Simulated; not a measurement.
Reactions of `C[CH2][GeH]([OH])[OH]`.

Computed with an electronic-structure code on PBE0-D4/def2-TZVP structures; ΔE is electronic, products minus reactants. CCSD(T)/CBS adds triple-zeta CCSD(T) − MP2 to the extrapolated MP2 energy (def2 sets, frozen cores). This one scheme is used for every species. def2 core potentials past Kr. For Ge, In, Se outer-core shells are correlated without core-valence functions, which leaves a few kJ/mol of doubt a bond. Scalar relativity is left out up to krypton. One conformer a species, not always the lowest.

Q: Order these by ΔE at CCSD(T)/CBS, lowest first. (An estimate is asked.)
A. `C[CH2][GeH]([OH])[OH]` + `[NH2][In]([OH])[SH]` → `[OH][GeH]([OH])[OH]` + `C[CH2][In]([NH2])[SH]`
B. `C[CH2][GeH]([OH])[OH]` + `C=CC(=C)Cl` → `[OH][GeH]([OH])[Cl]` + `C=CC(=C)CC`
C. `C[CH2][GeH]([OH])[OH]` + `COC(=O)O` → `CCOC(=O)OC` + `[OH][GeH2][OH]`
D. `C[CH2][GeH]([OH])[OH]` + `O[SiH](O)[SiH3]` → `[OH][GeH]([OH])[SiH3]` + `CC[SiH](O)O`
E. `C[CH2][GeH]([OH])[OH]` + `FCCCF` → `[OH][GeH]([OH])[CH2]F` + `CCCCF`
F. `C[CH2][GeH]([OH])[OH]` + H₂Se → `CC[SeH]` + `[OH][GeH2][OH]`
G. `C[CH2][GeH]([OH])[OH]` + silanol → `[OH][GeH2][OH]` + `CCO[SiH3]`
H. `C[CH2][GeH]([OH])[OH]` + `CC(N)F` → `[OH][GeH]([OH])[F]` + `CCC(C)N`

A: B (-1.20 eV), H (-0.92 eV), D (-0.24 eV), A (-0.08 eV), E (+0.34 eV), F (+0.43 eV), C (+0.72 eV), G (+0.83 eV).

Largest T1 diagnostic: 0.015, for `[NH2][In]([OH])[SH]`.

Wall times of runs on species here: PBE0-D4/def2-TZVP vibrational analysis (18 runs), 4.5 s to 4 min each. They ran on 2 to 4 threads of various AMD EPYC, Arm Neoverse and Intel Xeon processors (where recorded), plus one NVIDIA H100 GPU for 2 of the runs. Some shared hosts and GPUs; development build.
